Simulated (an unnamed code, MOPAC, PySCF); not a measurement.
Lewis adduct: BFH2 (SMILES BF) (first 4 atoms) with H2O (SMILES O); geometry from B3LYP-D3(BJ)/def2-TZVP, rigid monomers moved along the line of their centres of mass till B1···O5 is 3.16 Å.
(charge 0, multiplicity 1):
```xyz
7

B     -0.321     0.543     1.322
F     -0.586    -0.692     0.776
H      0.714     1.048     0.981
H     -1.281     1.233     1.531
O      0.489     0.249     4.359
H      1.234    -0.368     4.333
H     -0.259    -0.229     4.745
```

Counterpoise-corrected where a basis set is named; no monomer relaxation. Rows marked so take none.

Cores are frozen in the correlated methods. CBS: X⁻³ extrapolation of the correlation energy, Hartree–Fock from the larger set. Rows in 3-21G, 6-31G* carry no dispersion term and start afresh at each structure (6-31G* with six Cartesian d functions). The state that PM6 reach isn't checked.

Run with the unnamed code; MOPAC for PM6 (differences of heats of formation); PySCF for 3-21G rows, 6-31G* rows, the dispersion terms.

| level | interaction energy (kcal/mol) |
|---|---|
| PM6 | -1.52 |
| HF/3-21G (no counterpoise) | -7.05 |
| HF/6-31G* (no counterpoise) | -4.48 |
| HF/aug-cc-pVDZ | -3.12 |
| r2SCAN-D3(BJ)/def2-TZVPPD | ___ |
| B3LYP-D4/def2-TZVPPD | -3.56 |
| wB97M-V/def2-TZVPPD | -3.56 |
| CCSD(T)/aug-cc-pVDZ | ___ |
| CCSD(T)/CBS(aug-cc-pVDZ, aug-cc-pVTZ) | -3.51 |

**Question.** Fill in the missing entries.

**Answer.** 
- r2SCAN-D3(BJ)/def2-TZVPPD, interaction energy (kcal/mol): -3.87
- CCSD(T)/aug-cc-pVDZ, interaction energy (kcal/mol): -3.40
